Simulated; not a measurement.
System: NH2Se, charge 0, doublet. NH2Se (SMILES N[Se], doublet).
B3LYP-D3(BJ)/def2-TZVP minimum from the program:
```
N
H 1 1.0064
H 1 1.0064 2 116.88
Se 1 1.7903 2 121.21 3 -170.51
```
Charge 0, spin multiplicity 2.

Wanted: atomisation energy (electronic, to ground-state atoms), in kcal/mol. Open shells are spin-unrestricted; no spin-orbit coupling. Cores are frozen in correlated methods (noble-gas shells, and filled d and f shells in the p block). No relativity. CBS(X,Y): correlation extrapolated as X^-3, Hartree-Fock from the larger set (Q,5: extrapolated as (X+1)exp(-9√X)). A bracket is a step between two methods taken in the basis named. Double hybrids freeze cores in their MP2 part. For partners of very few electrons the exact lower level stands in for a higher one.

CCSD(T)/CBS(cc-pVQZ,cc-pV5Z) + [CCSDT(Q) - CCSD(T)]/cc-pVTZ + [CCSDTQ - CCSDT(Q)]/cc-pVDZ gives 251.8 kcal/mol.

**Question.** How far off this value is PBE/def2-TZVPD, in which direction, and which of these levels come nearer: r2SCAN/def2-TZVPD, B3LYP/def2-TZVPD, PBE0/def2-TZVPD, B2PLYP/def2-TZVPD, CCSD(T)/CBS(cc-pVQZ,cc-pV5Z)?

**Answer.** PBE gives 264.5 kcal/mol, 12.7 kcal/mol above it. Differences of the others: r2SCAN/def2-TZVPD 0.6; B3LYP/def2-TZVPD 3.9; PBE0/def2-TZVPD 1.1; B2PLYP/def2-TZVPD -1.7; CCSD(T)/CBS(cc-pVQZ,cc-pV5Z) -0.2 kcal/mol. Nearer than PBE: r2SCAN/def2-TZVPD, B3LYP/def2-TZVPD, PBE0/def2-TZVPD, B2PLYP/def2-TZVPD, CCSD(T)/CBS(cc-pVQZ,cc-pV5Z).
